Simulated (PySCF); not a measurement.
Two species compared at the same levels of theory.

First species: C9H8O3.
InChI=1S/C9H8O3/c10-6-12-9-8-4-2-1-3-7(8)5-11-9/h1-4,6,9H,5H2/t9-/m1/s1

Second species: C3H13ClSi4.
Numbering: `[CH3:1][C@@H:2]([Cl:3])[CH2:4][SiH:5]1[SiH2:6][SiH2:7][SiH2:8]1` (hydrogens: H9, H10, H11 on C1; H12 on C2; H13, H14 on C4; H15 on Si5; H16, H17 on Si6; H18, H19 on Si7; H20, H21 on Si8)

Levels: PBE0/pcSseg-1 for dipole moment, HOMO energy, LUMO energy and HOMO–LUMO gap; GFN2-xTB for rotational constant A and rotational constant C. Geometries: GFN2-xTB. All species are isolated and taken at one optimised geometry, non-relativistic unless stated; the electronic structure was computed with PySCF and density fitting.

Dipoles, sizes and rotational constants follow the conformer. The torsions of the flexible species, by atom-mapped SMILES:
- `[O:1]=[CH:2][O:3][C@H:4]1[O:5][CH2:6][c:7]2[cH:8][cH:9][cH:10][cH:11][c:12]21`: O1–C2–O3–C4 2°, C2–O3–C4–O5 150°
- `[CH3:1][C@@H:2]([Cl:3])[CH2:4][SiH:5]1[SiH2:6][SiH2:7][SiH2:8]1`: C1–C2–C4–Si5 -174°, C2–C4–Si5–Si6 -25°

(1) Which of the two has the higher rotational constant C, and by how much?

(2) Which has the higher dipole moment?

(3) Which has the higher rotational constant A?

(4) Which of the two has the higher HOMO–LUMO gap, and by how much?

(5) Which has the higher LUMO energy?

## Answers

(1) The first: 0.581 GHz against 0.569 GHz, a difference of 0.012 GHz.

(2) The first: 3.07 D against 2.58 D, a difference of 0.49 D.

(3) The first: 1.630 GHz against 1.250 GHz, a difference of 0.380 GHz.

(4) The first: 6.71 eV against 6.19 eV, a difference of 0.52 eV.

(5) The first: -0.74 eV against -1.25 eV, a difference of 0.51 eV.

On the first: A dipole of 3.07 D is allowed in C1, and pure rotational transitions are dipole-allowed. The dipole equals about 10.3 × 10⁻³⁰ C·m (1 D = 3.33564 × 10⁻³⁰ C·m).

On the second: The dipole equals about 8.6 × 10⁻³⁰ C·m (1 D = 3.33564 × 10⁻³⁰ C·m).

Time and hardware: of two timed runs behind this (PBE0/pcSseg-1 NMR shielding; inputs of 20 to 21 atoms), the shorter took 90 s of wall time and the longer 2.1 min, on one thread of Arm Neoverse N1 or Intel Xeon Platinum 8488C. The hosts were shared with other jobs, which can slow a run.
